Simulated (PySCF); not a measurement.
## The second ionisation energy along the noble gases

Calculated with PySCF 2.14 from differences of total energies of unrestricted determinants, without spin-orbit coupling. Values in eV. The last column holds reference values (NIST; (s) semi-empirical, (t) theoretical, else measured). Unmarked ones compare directly (S terms, centres of terms, or small fine structure); those marked * lie between the lowest fine-structure levels and include a spin-orbit shift.

| element | configurations | UHF | r2SCAN | MP2 (valence) | SCS-MP2 (valence) | CCSD (valence) | CCSD(T) (valence) | reference |
| --- | --- | --- | --- | --- | --- | --- | --- | --- |
| Ne (def2-TZVP, non-relativistic) | [He] 2s2 2p5 → [He] 2s2 2p4 | 39.285 | 41.137 | 40.726 | 40.713 | 40.661 | 40.684 | 40.963 * |
| Ar (def2-TZVP, non-relativistic) | [Ne] 3s2 3p5 → [Ne] 3s2 3p4 | 26.374 | n/a | 27.334 | 27.328 | 27.300 | 27.333 | 27.630 * |
| Kr (def2-TZVP, non-relativistic) | [Ar] 3d10 4s2 4p5 → [Ar] 3d10 4s2 4p4 | 23.246 | 24.441 | 24.062 | 24.059 | 24.066 | 24.095 | 24.360 * |
| Xe (def2-TZVP with the def2 core potential (28 electrons), ECP) | [Kr] 4d10 5s2 5p5 → [Kr] 4d10 5s2 5p4 | 20.077 | 21.119 | 20.772 | 20.769 | 20.793 | 20.820 | 20.975 (s) * |
| Rn (def2-TZVP with the def2 core potential (60 electrons), ECP) | [Xe] 4f14 5d10 6s2 6p5 → [Xe] 4f14 5d10 6s2 6p4 | 18.842 | 19.818 | 19.510 | 19.514 | 19.547 | 19.574 | 18.99 ± 0.06 (t) * |

For Rn a determinant mixes LS terms or the coupling is close to jj, so these rows are model values.

"Valence" correlates the outer s and p shells and, in groups 3 to 12 and the f block, the outer d or f shell, open or full, or the next shell where the ion has no valence electron left; the wider scheme adds the next inner shell.
